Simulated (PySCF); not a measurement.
Species: C2H2BBrN2.
SMILES: `C#[N+][B@H-](Br)C#N`

Jobs on this species (8 atoms, 68 electrons) with PySCF (density fitting). Hardware of each: one thread, Arm Neoverse N1 (aarch64), on a shared host. The host was shared with other jobs, so the times are rough. Peak memory is the resident size of the whole Python process, interpreter and libraries included.

| level and settings | work | basis functions | SCF cycles | wall time | peak memory |
| --- | --- | --- | --- | --- | --- |
| delta-SCF UKS SCAN, pcX-2 on the ionised atom, pcseg-1 elsewhere, non-relativistic | ΔSCF core ionisation, 5 holes | 138 | ? | ? | ? |
| delta-SCF UKS SCAN, def2-TZVP on the ionised atom, pcseg-1 elsewhere, spin-free X2C | ΔSCF core ionisation, 5 holes | 124 | ? | ? | ? |
| delta-SCF UKS SCAN, pcX-1 on the ionised atom, pcseg-1 elsewhere, spin-free X2C | ΔSCF core ionisation, 5 holes | 117 | ? | ? | ? |
| delta-SCF UKS HF, pcX-2 on the ionised atom, pcseg-1 elsewhere, spin-free X2C | ΔSCF core ionisation, 5 holes | 138 | 128 | 54 s | 0.45 GiB |
| delta-SCF UKS B3LYP, pcX-2 on the ionised atom, pcseg-1 elsewhere, spin-free X2C | ΔSCF core ionisation, 5 holes | 138 | 103 | 64 s | 0.52 GiB |
| delta-SCF UKS SCAN, pcX-2 on the ionised atom, pcseg-1 elsewhere, spin-free X2C | ΔSCF core ionisation, 5 holes | 138 | 116 | 43 s | 0.45 GiB |
| PBE0-D3(BJ)/def2-SVP, grid level 1 | geometry optimisation from a GFN2-xTB start shaken at random | 112 | 49 | 51 s | 0.45 GiB |
| delta-SCF UKS PBE0, pcX-2 on the ionised atom, pcseg-1 elsewhere, spin-free X2C | ΔSCF core ionisation, 5 holes | 138 | 100 | 62 s | 0.54 GiB |
| delta-SCF UKS PBE, pcX-2 on the ionised atom, pcseg-1 elsewhere, spin-free X2C | ΔSCF core ionisation, 5 holes | 138 | 103 | 25 s | 0.46 GiB |

Problem. Fill in the missing figures.

Solution. 
- delta-SCF UKS SCAN, pcX-2 on the ionised atom, pcseg-1 elsewhere, non-relativistic; ΔSCF core ionisation, 5 holes: 41 s, 0.45 GiB, 117 SCF cycles
- delta-SCF UKS SCAN, def2-TZVP on the ionised atom, pcseg-1 elsewhere, spin-free X2C; ΔSCF core ionisation, 5 holes: 44 s, 0.45 GiB, 127 SCF cycles
- delta-SCF UKS SCAN, pcX-1 on the ionised atom, pcseg-1 elsewhere, spin-free X2C; ΔSCF core ionisation, 5 holes: 37 s, 0.45 GiB, 121 SCF cycles

Problem. What do all jobs in the table cost together?

Solution. About 7.0 min; the longest takes about 15 % of that, and about 2.6 times as long as the shortest.
